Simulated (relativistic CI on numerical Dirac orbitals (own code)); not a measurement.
**Energy levels of Cn XLII**

These numbers are calculated, not measured: Dirac-Coulomb-Breit CI, separate exchange-only KLI orbitals for each configuration, a model potential for QED, unscaled Slater integrals (own radial code, finite nucleus).

CI space (outside the closed core [Kr] 4d10 4f14): 5s2.5p6.5d3, 5s2.5p6.5d2.5f, 5s2.5p5.5d4, 5s2.5p6.5d2.5g, 5s2.5p6.5d2.6s, 5s2.5p5.5d3.5f, 5s.5p6.5d4, 5s2.5p6.5d.5f.6s, 5s2.5p6.5d2.6p, 5s2.5p5.5d3.5g, 5s.5p6.5d3.5f, 5s2.5p6.5d.5f.5g, 5s2.5p6.5d.6s.6p, 5s2.5p6.5d2.6d, 5s.5p6.5d3.5g, 5s2.5p6.5d2.7s, 5s2.5p6.5d2.6g, 5s.5p6.5d3.6s, 5s2.5p6.5d2.7d, 5s2.5p6.5d2.8s, 5s2.5p6.5d2.8d, 5s2.5p6.5d.5f2, 5s2.5p6.5f3, 5s2.5p6.5f2.5g, 5s2.5p6.5f2.6s, 5s2.5p5.5d.5f3, 5s2.5p6.5d.6s2, 5s2.5p6.5f.6s2, 5s2.5p6.5g.6s2, 5s2.5p5.5d.5f.6s2, 5s2.5p6.5d.6p2, 5s2.5p6.5f.6p2, 5s2.5p6.5g.6p2, 5s2.5p6.6s.6p2, 5s2.5p5.5d.5f.6p2. Double excitations out of closed p, d and f shells are left out; levels of such configurations are missing from the list, as are those of other unlisted configurations, and high levels can miss mixing partners. These lack a partner that the ground configuration has and come out too high: 5s2.5p6.5d2.6p, 5s2.5p5.5d3.5g, 5s.5p6.5d3.5f, 5s2.5p6.5d2.6d, 5s.5p6.5d3.5g.

The lowest level is 5s2.5p6.5d3 2D_3/2, with 41 % of that term; Hund's rules for 5s2.5p6.5d3 give 4F with J = 3/2, of which the calculation keeps J, while another term leads.

| No. | Configuration | Term | J | E (eV) | % | Landé g | Lifetime (s) | jj configuration (%) |
| --- | --- | --- | --- | --- | --- | --- | --- | --- |
| 1 | 5s2.5p6.5d3 | 2D | 3/2 | 0.000 | 41 | 0.754 |  | 5d3/2^3 (99) |
| 2 | 5s2.5p6.5d3 | 4F | 5/2 | 37.339 | 79 | 1.063 | 1.68e-06 | 5d3/2^2 5d5/2 (99) |
| 3 | 5s2.5p6.5d3 | 4P | 3/2 | 39.118 | 38 | 1.161 | 2.16e-06 | 5d3/2^2 5d5/2 (99) |
| 4 | 5s2.5p6.5d3 | 2H | 9/2 | 40.914 | 49 | 1.029 |  | 5d3/2^2 5d5/2 (99) |
| 5 | 5s2.5p6.5d3 | 2G | 7/2 | 41.043 | 50 | 1.035 | 4.81e-04 | 5d3/2^2 5d5/2 (98) |
| 6 | 5s2.5p6.5d3 | 4P | 1/2 | 41.058 | 56 | 1.785 | 5.68e-06 | 5d3/2^2 5d5/2 (99) |
| 7 | 5s2.5p6.5d3 | 2D | 5/2 | 49.171 | 50 | 1.212 | 2.13e-05 | 5d3/2^2 5d5/2 (98) |
| 8 | 5s2.5p6.5d3 | 4F | 7/2 | 77.759 | 71 | 1.142 | 9.77e-07 | 5d3/2 5d5/2^2 (99) |
| 9 | 5s2.5p6.5d3 | 4F | 9/2 | 79.602 | 48 | 1.134 | 1.65e-06 | 5d3/2 5d5/2^2 (99) |
| 10 | 5s2.5p6.5d3 | 4P | 3/2 | 81.041 | 40 | 1.105 | 8.90e-07 | 5d3/2 5d5/2^2 (99) |
| 11 | 5s2.5p6.5d3 | 2P | 1/2 | 82.059 | 56 | 1.543 | 1.30e-06 | 5d3/2 5d5/2^2 (99) |
| 12 | 5s2.5p6.5d3 | 4P | 5/2 | 82.063 | 48 | 1.335 | 1.54e-06 | 5d3/2 5d5/2^2 (98) |
| 13 | 5s2.5p6.5d3 | 2H | 11/2 | 82.787 | 99 | 1.087 | 4.30e-06 | 5d3/2 5d5/2^2 (99) |
| 14 | 5s2.5p6.5d3 | 2F | 7/2 | 85.560 | 74 | 1.080 | 3.36e-06 | 5d3/2 5d5/2^2 (99) |
| 15 | 5s2.5p6.5d3 | 2D | 5/2 | 85.617 | 43 | 1.077 | 2.66e-06 | 5d3/2 5d5/2^2 (99) |
| 16 | 5s2.5p6.5d3 | 2D | 3/2 | 92.855 | 84 | 0.853 | 1.86e-06 | 5d3/2 5d5/2^2 (98) |
| 17 | 5s2.5p6.5d3 | 2G | 9/2 | 120.075 | 47 | 1.178 | 8.58e-07 | 5d5/2^3 (99) |
| 18 | 5s2.5p6.5d3 | 2P | 3/2 | 124.427 | 45 | 1.171 | 8.23e-07 | 5d5/2^3 (98) |
| 19 | 5s2.5p6.5d3 | 2D | 5/2 | 128.129 | 58 | 1.180 | 7.25e-07 | 5d5/2^3 (98) |
| 20 | 5s2.5p5.5d4 | 4P° | 3/2 | 169.260 | 20 | 1.412 | 6.11e-11 | 5p3/2^3 5d3/2^4 (97) |
| 21 | 5s2.5p5.5d4 | 4D° | 5/2 | 203.577 | 27 | 1.478 | 6.31e-11 | 5p3/2^3 5d3/2^3 5d5/2 (97) |
| 22 | 5s2.5p5.5d4 | 4P° | 1/2 | 206.934 | 27 | 1.705 | 3.50e-11 | 5p3/2^3 5d3/2^3 5d5/2 (98) |
| 23 | 5s2.5p5.5d4 | 4D° | 7/2 | 207.302 | 24 | 1.246 | 6.65e-11 | 5p3/2^3 5d3/2^3 5d5/2 (96) |
| 24 | 5s2.5p5.5d4 | 4F° | 9/2 | 207.507 | 28 | 1.195 | 7.57e-11 | 5p3/2^3 5d3/2^3 5d5/2 (97) |
| 25 | 5s2.5p5.5d4 | 2D° | 3/2 | 207.530 | 26 | 1.293 | 6.71e-11 | 5p3/2^3 5d3/2^3 5d5/2 (98) |
| 26 | 5s2.5p5.5d4 | 4G° | 11/2 | 209.735 | 31 | 1.146 | 1.22e-10 | 5p3/2^3 5d3/2^3 5d5/2 (98) |
| 27 | 5s2.5p5.5d4 | 2G° | 7/2 | 210.300 | 22 | 1.087 | 4.87e-11 | 5p3/2^3 5d3/2^3 5d5/2 (96) |
| 28 | 5s2.5p5.5d4 | 2F° | 5/2 | 212.149 | 23 | 1.049 | 5.81e-11 | 5p3/2^3 5d3/2^3 5d5/2 (97) |
| 29 | 5s2.5p5.5d4 | 4D° | 3/2 | 213.667 | 22 | 1.395 | 4.74e-11 | 5p3/2^3 5d3/2^3 5d5/2 (94) |
| 30 | 5s2.5p5.5d4 | 4D° | 5/2 | 214.853 | 24 | 1.243 | 4.78e-11 | 5p3/2^3 5d3/2^3 5d5/2 (96) |

Energies count from the lowest computed level; ° marks odd parity; lifetimes are radiative, by E1, M1, E2, M2, E3 decay to levels of this space only; some are left blank where a channel outside the calculation adds to the decay or the decay crosses a small, uncertain gap. Filled j subshells are mostly left out of the jj labels.

The mean weight of the leading LS term, summed over parents, in these 30 levels is 45 %, and that of the leading jj configuration (from the same eigenvectors) 98 %, so jj coupling describes them better and the LS labels are nominal.

At this charge energies of transitions that change n are usually good to better than 1 %, and those within a shell (Δn = 0) to a few per cent.

LS names give the leading component of a level, which can be under half, so a name can repeat, a term be missing and a line seem to break the LS rules.

Run time: the calculation behind this took 15 s (wall time) on one thread of Intel Xeon Platinum 8488C (Sapphire Rapids). The host was shared with other jobs, which can slow a run.
